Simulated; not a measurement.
The numbers below are computed, except where a source is named.
Q: The mean radii <r> (bohr) of the occupied orbitals of an atom or ion are listed with their occupations. Code: a radial shooting solver on a logarithmic mesh with Libxc functionals. Model: Dirac Kohn-Sham, exchange-only PBE, spin-unpolarised, spherical densities, finite nucleus; Fermi nuclear charge, rms radius of each element as measured or else 0.836 A^(1/3) + 0.57 fm.

orbital  occ.      <r>
1s1/2       2  0.01281
2s1/2       2  0.05290
2p1/2       2  0.04254
2p3/2       4  0.05333
3s1/2       2   0.1380
3p1/2       2   0.1292
3p3/2       4   0.1486
3d3/2       4   0.1278
3d5/2       6   0.1334
4s1/2       2   0.2987
4p1/2       2   0.2962
4p3/2       4   0.3337
4d3/2       4   0.3287
4d5/2       6   0.3397
4f5/2       6   0.3250
4f7/2       8   0.3304
5s1/2       2   0.6144
5p1/2       2   0.6355
5p3/2       4   0.7156
5d3/2       4   0.7917
5d5/2       6   0.8198
6s1/2       2    1.362
6p1/2       2    1.524
6p3/2       4    1.787
5f5/2       6    1.268
5f7/2       2    1.318

Name the element and its charge. Open shells, if any, fill j = l - 1/2 first.

A: Z = 96, curium, charge +2: Cm2+ in [Rn] 5f8. The 1s radius gives Z: for a bare nucleus <r> = (2 gamma + 1)/(2Z) with gamma = sqrt(1 - (Z/c)^2), 0.01264 bohr for Z = 96, and screening makes it slightly larger (0.01281 here). The occupations add up to 94, and the charge is Z minus that.

Timing: the run behind this took 0.18 s of wall time on one thread (processor not recorded).
